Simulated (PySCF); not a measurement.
Structure with atom numbers: `[CH2:1]1[O:2][GeH2:3][SiH2:4]1`. Each H is labelled by its parent atom.

Geometry: PBE0-D3(BJ)/def2-SVP; GIAO shifts from PySCF 2.14.0 with density-fitted response routines, gas phase, non-relativistic, averaged over equivalent atoms.

At BHandHLYP/pcSseg-2 (262 basis functions, 33 s wall time on 1 thread of an Arm Neoverse V1, shared host):
```tsv
atoms	δ (ppm)
C1	65.3
O2	31.6
Ge3	14.6
Si4	-19.4
H(Ge3)	5.78
H(Si4)	4.96
H(C1)	4.30
```

Referencing at the same level of theory: TMS for $^{13}$C (σ = 184.26 ppm) and $^{29}$Si (σ = 345.75 ppm) and $^{1}$H (σ = 31.45 ppm); H2O for $^{17}$O (σ = 326.63 ppm); GeMe4 for $^{73}$Ge (σ = 1371.94 ppm).

Task: Estimate the result of repeating the calculation with LDA/pcSseg-2.

Result: 
| atoms | δ at LDA/pcSseg-2 | change |
| --- | --- | --- |
| C1 | 73.5 | +8.2 |
| O2 | 64.6 | +33.0 |
| Ge3 | 36.5 | +21.9 |
| Si4 | -24.5 | -5.1 |
| H(Ge3) | 6.75 | +0.97 |
| H(Si4) | 5.78 | +0.82 |
| H(C1) | 5.02 | +0.72 |

References, each an isolated molecule treated in the same way: $^{13}$C (σref 180.28) and $^{29}$Si (σref 303.06) and $^{1}$H (σref 30.77) vs TMS; $^{17}$O (σref 334.37) against H2O; $^{73}$Ge (σref 1227.62) against GeMe4.

The largest change is at O2 (oxygen bonded to C, Ge, in a 4-membered ring). Cost: 262 basis functions, 38 s wall time on 1 thread of an Arm Neoverse V1, shared host.

Relativistic effects, spin–orbit coupling among them, are left out; they matter for Ge and for the light atoms bonded to it. Experimental scales use liquid or dissolved standards, which lie at an offset from isolated H2O (liquid H2O: subtract about 36 ppm).
